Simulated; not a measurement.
cis-[Mn(NH3)2(acac)2]2+ (C₁₀H₂₀MnN₂O₄²⁺). The state is a quartet with charge 2. Geometry r2SCAN-D4/def2-SVP.

```xyz
37

C    -1.402    0.594    1.523
C    -2.808    1.076    1.571
C    -0.424    1.044    2.417
C     0.848    0.456    2.518
C     1.800    0.818    3.600
C    -0.728   -0.677   -2.504
C    -1.490   -1.378   -3.572
C    -0.554    0.717   -2.506
C     0.309    1.377   -1.624
C     0.654    2.816   -1.775
Mn    0.496   -0.897    0.047
N     0.031   -2.790    0.741
N     2.375   -1.559   -0.513
O    -1.169   -0.302    0.604
O     1.260   -0.463    1.699
O    -0.205   -1.446   -1.599
O     0.904    0.780   -0.629
H     0.193   -3.533    0.053
H    -0.977   -2.799    0.939
H     0.505   -3.053    1.612
H     2.383   -2.168   -1.338
H     2.886   -2.033    0.239
H     2.928   -0.728   -0.754
H    -2.968    1.794    2.384
H    -3.068    1.541    0.605
H    -3.490    0.218    1.695
H    -0.706    1.795    3.155
H     1.360    1.514    4.323
H     2.697    1.278    3.149
H     2.145   -0.092    4.117
H    -1.849   -0.688   -4.344
H    -0.858   -2.156   -4.031
H    -2.348   -1.902   -3.117
H    -1.008    1.294   -3.312
H     0.150    3.270   -2.636
H     1.746    2.925   -1.887
H     0.382    3.356   -0.853
```

Single mean-field runs in def2-TZVP are fitted with def2-universal-jkfit. At HF/STO-3G the charge 2 quartet is spin-contaminated (final ⟨S²⟩ up to 5.37, 3.75 for a pure state).

**Question.** Estimate the α-spin orbital energies around the gap (eV) with HF/STO-3G, PBE-D4/def2-SVP, PBE-D4/def2-TZVP, r2SCAN-D4/def2-TZVP, PBE0-D4/def2-SVP.

**Answer.** 
```csv
orbital,HF/STO-3G,PBE-D4/def2-SVP,PBE-D4/def2-TZVP,r2SCAN-D4/def2-TZVP,PBE0-D4/def2-SVP
HOMO−5,-18.61,-14.73,-14.70,-15.14,-16.67
HOMO−4,-18.29,-14.50,-14.45,-15.07,-16.55
HOMO−3,-18.10,-14.38,-14.35,-14.84,-16.15
HOMO−2,-16.54,-14.10,-14.10,-14.39,-15.57
HOMO−1,-16.14,-13.37,-13.35,-13.55,-14.48
HOMO,-13.82,-12.97,-12.94,-13.23,-14.26
LUMO,-5.04,-11.22,-11.15,-11.36,-11.04
LUMO+1,-2.15,-10.97,-10.89,-11.09,-10.79
LUMO+2,-1.70,-9.69,-9.69,-9.53,-8.85
LUMO+3,0.32,-9.67,-9.67,-9.52,-8.84
LUMO+4,2.38,-7.34,-7.51,-6.84,-6.54
LUMO+5,3.40,-6.38,-6.53,-6.03,-5.21
β HOMO,-13.96,-13.26,-13.25,-13.43,-14.34
β LUMO,-2.50,-12.10,-12.02,-11.67,-10.76
```

Timing: 5 timed runs behind this (inputs of 37 atoms) needed 7 to 13 s of wall time each (median 9.5 s), on one NVIDIA H100 GPU, with 2 threads of AMD EPYC 7R13. Of these: PBE0-D4/def2-SVP single point, 7 s; PBE-D4/def2-SVP single point, 9.5 s; PBE-D4/def2-TZVP single point, 11 s; r2SCAN-D4/def2-TZVP single point, 13 s. Launch command: `dft run in.yaml --threads 2 --pin off --events-out ev --progress --plain --max-ram 32768MiB --backend cuda --devices 0, --max-vram 18GiB`. Each time covers all that its run computed. The hosts and some GPUs were shared, and the program was a development build.
